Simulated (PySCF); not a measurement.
Isomers of H8N2Si2. All species are isolated molecules in the gas phase. One relaxed conformer stands for each flexible species; it need not be the lowest. Strings in code marks are SMILES.

All values below come from PBE-D3(BJ)/def2-TZVP // PBE0-D4/def2-TZVP (PySCF 2.14.0). All candidates: neutral, multiplicity 1. Excitations are Tamm–Dancoff values on a coarser integration grid. The basis has no diffuse functions, so Rydberg states are missing or too high.

```json
{
  "HOMO–LUMO gap": "4.76 eV",
  "S1 excitation (TDA)": "4.88 eV",
  "LUMO": "-0.97 eV"
}
```

Identify which member has these values.
A. `N[SiH2][SiH2]N`
B. `N[SiH](N)[SiH3]`
C. `N[SiH2]N[SiH3]`

A, `N[SiH2][SiH2]N`. The others give `N[SiH](N)[SiH3]`: 5.00 eV, 5.19 eV, -0.69 eV; `N[SiH2]N[SiH3]`: 5.57 eV, 5.70 eV, -0.42 eV
